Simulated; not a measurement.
Geometry (Å), basis def2-TZVPD:
```xyz
1

C      0.00000     0.00000     0.00000
```

Output of a run of the program:

```
Functional definition: r2SCAN
integrals: 0.00 GiB planned
174 factors; their error is unknown
mean field: 0.07 GiB planned
mean field evaluation 1: about -1017.6276 eV, gradient 6.9e0 eV
mean field evaluation 2: about -1017.8180 eV, gradient 1.5e0 eV
mean field evaluation 4: about -1017.8262 eV, gradient 9.7e-3 eV
mean field evaluation 8: about -1017.8207 eV, gradient 1.2e-3 eV
mean field evaluation 16: about -1017.8432 eV, gradient 1.3e-1 eV
mean field evaluation 32: about -1017.8258 eV, gradient 2.5e-1 eV
mean field evaluation 64: about -1017.8207 eV, gradient 3.1e-5 eV
mean field -1017.82067564 eV, -37.4042199263 hartree, gradient 1.4e-5 eV, S^2 0.754545; 5 other end points of the search recorded, 0 dependent functions left out
reference -1017.82068353 eV, -37.4042202159 hartree; 3, 2 occupied and 34, 35 virtual orbitals, 174 factors
Total energy: -1017.82068353 eV, -37.4042202159 hartree
```

Write an input that produces this run.

Several could match; the one computed here: 
Input:
```yaml
crystal:
  periodic: [false, false, false]
  atoms:
    - {symbol: C, position_ang: [0.00000000, 0.00000000, 0.00000000]}
basis:
  gaussian:
    orbitals: def2-TZVPD
hamiltonian:
  xc: {name: r2SCAN}
total_charge: 1
magnetization: {spin_polarized: true, initial_magnetization: 1}
scf: {lower_state_search: full}
```
